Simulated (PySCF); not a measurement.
# Frontier orbitals and the lowest excitations

Ni(CS)3(CO), C₄NiOS₃ (singlet state).
Cartesian coordinates in Å at the PBE0-D3(BJ)/def2-SVP level; atoms count from 1:
```xyz
9
C4NiOS3 angstrom
Ni    -0.0209   -0.0503   -0.0098
C     -0.0320   -0.0512    1.7799
S      0.0045    0.0015    3.3207
C      1.6703   -0.0598   -0.5920
S      3.1384   -0.0092   -1.0619
C     -0.8532    1.4082   -0.6293
S     -1.5190    2.7021   -1.1395
C     -0.8705   -1.5414   -0.6422
O     -1.3847   -2.4693   -1.0515
```

Computed, not measured: PySCF 2.14.0, density-fitted response routines, TDDFT wB97X-D/def2-SVPD, vertical, gas phase, core orbitals frozen in the response.

Kohn–Sham orbitals with the atoms that hold most of them (Löwdin shares over 4%, at most four atoms):

```json
{"orbital": "LUMO+2", "ε (eV)": "-0.38", "atoms": "C6 18%, C2 18%, S7 16%, S3 15%"}
{"orbital": "LUMO+1", "ε (eV)": "-0.39", "atoms": "C2 17%, C6 16%, C4 15%, S3 14%"}
{"orbital": "LUMO", "ε (eV)": "-0.41", "atoms": "C4 21%, S5 18%, Ni1 16%, C6 12%"}
{"orbital": "HOMO", "ε (eV)": "-8.74", "atoms": "Ni1 46%, C4 10%, S3 9%, S7 8%"}
{"orbital": "HOMO-1", "ε (eV)": "-8.77", "atoms": "Ni1 46%, S5 10%, C2 9%, C6 9%"}
{"orbital": "HOMO-2", "ε (eV)": "-8.93", "atoms": "Ni1 50%, S7 8%, S5 8%, S3 8%"}
{"orbital": "HOMO-3", "ε (eV)": "-10.45", "atoms": "Ni1 58%, S3 12%, S7 9%, S5 8%"}
```

**Question.** The HOMO–LUMO gap is 8.34 eV. Where does the response calculation put the lowest singlet, and from which orbitals?

**Answer.** S1 is at 3.25 eV (f = 0.0000), 5.09 eV below the gap, made of HOMO→LUMO (48%), HOMO→LUMO+2 (21%), HOMO-1→LUMO+1 (9%). S1/S2 lie within about 0.01 eV of each other. 

For S1 the Löwdin share of nickel is 46% in HOMO and 16% in LUMO.

Next come S2 at 3.26 eV (f 0.0000), HOMO-1→LUMO (64%), HOMO-2→LUMO+1 (11%), HOMO→LUMO+1 (8%); S3 at 3.43 eV (f 0.0003), HOMO→LUMO+1 (52%), HOMO-1→LUMO+2 (38%); S4 at 3.56 eV (f 0.0051), HOMO→LUMO (33%), HOMO-2→LUMO+2 (31%), HOMO-1→LUMO+1 (10%); S5 at 3.57 eV (f 0.0022), HOMO-2→LUMO+1 (41%), HOMO-1→LUMO (20%), HOMO-1→LUMO+2 (10%).

Orbitals of the list HOMO-3 to LUMO+2 that lie within 0.01 eV of each other are written together with a slash and their weights summed (≥ marks a lower bound); for degenerate orbitals outside that list single weights are arbitrary.

Cost: the TDDFT wB97X-D/def2-SVPD run behind this (9 atoms in its input) took 68 s (wall time) on one thread of Arm Neoverse V2, with a peak memory of 1 GiB. The host was shared, so the time is rough.
